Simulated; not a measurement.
Someone proposes this structure and relaxes it. [HfCl3(OH)]+ (intended: bonds Hf1–Cl2, Hf1–Cl3, Hf1–Cl4, Hf1–O5, O5–H6), torsions set: Cl2-Hf1-O5-H6 = -60 deg.

```xyz
6

Hf     0.2437    -0.1481    -0.1094
Cl     2.1869     0.7211    -0.8234
Cl     0.6651    -0.9333     1.9468
Cl    -0.1753    -1.9705    -1.3513
O     -1.3447     0.7629    -0.0683
H     -1.5759     1.5680     0.4056
```
Charge +1, spin multiplicity 2.

Level of theory: B3LYP (VWN5)/def2-TZVP with def2 ECPs, unrestricted.

After 15 energy evaluations the energy has fallen by 98.9 kJ/mol and the intended bonds are there. The end point (Cs): minimum. The set torsions now read 140°.

Final geometry:
```xyz
6

Hf     0.0795    -0.2903    -0.1492
Cl     2.3492     0.5865    -0.3270
Cl     1.2931    -0.8441     1.8936
Cl    -0.4546    -2.0490    -1.5354
O     -1.2600     0.9951     0.0415
H     -2.0074     1.6019     0.0764
```

At the end point <S²> = 0.76. Spin–orbit coupling is left out, which matters for heavy atoms. The multiplicity was held at 2; other spin states were not compared, and one may lie lower. Bonds are judged by distance (1.2 times the sum of covalent radii, 1.32 for bridging hydrogen, 1.5 where pieces are held stiffly; atoms across a flat four-ring of two O, N, S or halogen bridges, and doubly bridged s-block atoms, are not joined).
